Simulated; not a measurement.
Computed with an electronic-structure code on PBE0-D4/def2-TZVP structures; ΔE is electronic, products minus reactants. CCSD(T)/CBS adds triple-zeta CCSD(T) − MP2 to the extrapolated MP2 energy (def2 sets, frozen cores). This one scheme is used for every species. Functionals use def2-TZVPP. Scalar relativity is left out up to krypton. One conformer a species, not always the lowest.

`[CH3][Zn][NH2]` + `CB(N)O` → `CNB(C)O` + `[NH2][ZnH]`  (substitution at a C–Zn bond)

`[CH3][Zn][NH2]`:

Cartesian coordinates in Å:
```
C 1.460 0.614 -0.377
Zn -0.281 -0.087 0.062
N -1.976 -0.643 0.434
H 1.589 0.675 -1.460
H 2.253 -0.020 0.024
H 1.587 1.619 0.032
H -2.253 -0.768 1.396
H -2.379 -1.391 -0.111
```

`CB(N)O`:

Cartesian coordinates in Å:
```
C -0.826 0.825 -0.292
B 0.363 -0.126 0.125
N 0.241 -1.524 0.103
O 1.581 0.375 0.533
H -0.536 1.468 -1.130
H -1.728 0.287 -0.590
H -1.100 1.492 0.532
H 0.997 -2.132 0.367
H -0.597 -1.997 -0.176
H 1.606 1.332 0.529
```

`CNB(C)O`:

Z-matrix (Å, degrees):
```
C
N 1 1.440
H 1 1.095 2 112.1
H 1 1.095 2 112.1 3 121.7
H 1 1.092 2 110.7 3 -119.1
B 2 1.411 1 128.9 3 119.4
H 2 1.006 1 114.0 3 -60.7
O 6 1.377 2 122.5 1 -0.1
C 6 1.574 2 120.7 1 179.9
H 8 0.959 6 114.4 2 0.1
H 9 1.094 6 110.5 2 122.7
H 9 1.093 6 113.7 2 1.2
H 9 1.094 6 110.4 2 -120.1
```

`[NH2][ZnH]`:

Cartesian coordinates in Å:
```
N 0.723 0.160 -0.386
Zn -0.919 0.008 0.376
H 0.976 -0.435 -1.161
H 1.537 0.297 0.195
H -2.318 -0.031 0.975
```

Task: Is it downhill or uphill in electronic energy at CCSD(T)/CBS, and by how much? (Best estimate.)

Result: the program gave: Uphill: ΔE = +71.6 kJ/mol.

Task: What do these levels give: ωB97X-V, ωB97M-V, SCS-MP2/def2-TZVPP, CCSD(T)/def2-TZVPP, MP2/def2-QZVPP, HF/CBS(def2)? (Best estimate.)

Result: the program gave: ωB97X-V 63.0, ωB97M-V 66.5, SCS-MP2/def2-TZVPP 69.3, CCSD(T)/def2-TZVPP 67.1, MP2/def2-QZVPP 78.1, HF/CBS(def2) 57.0 kJ/mol.

Largest T1 diagnostic among the species: 0.016.

The D4 term adds −3.9 kJ/mol with B3LYP and −2.2 kJ/mol with PBE0; it sums over pairs of atoms, weighted by their polarisabilities, and B3LYP, whose exchange is more repulsive, gets the larger term. In def2-TZVPP, CCSD(T) changes the Hartree–Fock value by +10.7 kJ/mol (the triples alone add +0.9 kJ/mol) and MP2 by +19.0 kJ/mol.

B3LYP here is the variant with VWN-RPA as its local correlation; programs differ in this.

Wall times of runs on species here (5 to 13 atoms): PBE0-D4/def2-TZVPP single point (4 runs), 1.3 to 2.9 s each on 2 to 4 threads; wB97X-V/def2-TZVPP single point (4 runs), 3.3 to 7 s each on 2 to 4 threads; wB97M-V/def2-TZVPP single point (4 runs), 4.8 to 10 s each on 2 to 4 threads; MP2/def2-QZVPP single point, 28 s on 4 threads; CCSD(T)/def2-QZVPP single point, 39 s on one NVIDIA H100 GPU, with 2 threads; CCSD(T)/def2-TZVPP single point (2 runs), 37 s to 2.1 min each on 2 to 4 threads, plus one NVIDIA H100 GPU for one of the runs. They ran on Arm Neoverse V2 or Intel Xeon Platinum 8375C (where recorded). Some hosts and some GPUs were shared, so the times are rough. The program was a development build.
